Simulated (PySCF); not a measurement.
# Working out the ionisation energy of Ac

Ac [Rn] 6d1 7s2 (2D) → Ac⁺ [Rn] 7s2 (1S). Calculation: PySCF 2.14, in cc-pVDZ-X2C; the spin-free X2C one-electron Hamiltonian (Gaussian nucleus). Frozen: [Xe] 4f14 5d10. Energies in hartree (1 hartree = 27.21139 eV):

```tsv
part	Ac (lower)	Ac⁺ (upper)
UHF	-25701.343318	-25701.178548
CCSD correlation	-0.221649	-0.206788
(T)	-0.009420	-0.007635
```

Q: What does Hartree-Fock give?

A: (-25701.178548) − (-25701.343318) = 0.164770 hartree = 4.484 eV.

Q: What do CCSD and CCSD(T) give?

A: The CCSD correlation energies differ by 0.014861 hartree = 0.404 eV and the triples by 0.001785 hartree = 0.049 eV, so CCSD gives 4.888 eV and CCSD(T) 4.937 eV.

Measured between the centres of the two terms (NIST): 5.214 eV, so CCSD(T) (valence) is off by -0.277 eV.

A double-zeta basis recovers only part of the correlation energy.

The coupled-cluster amplitudes are large, so a single reference is strained.

What remains against the reference includes basis incompleteness, the frozen core and higher excitations.
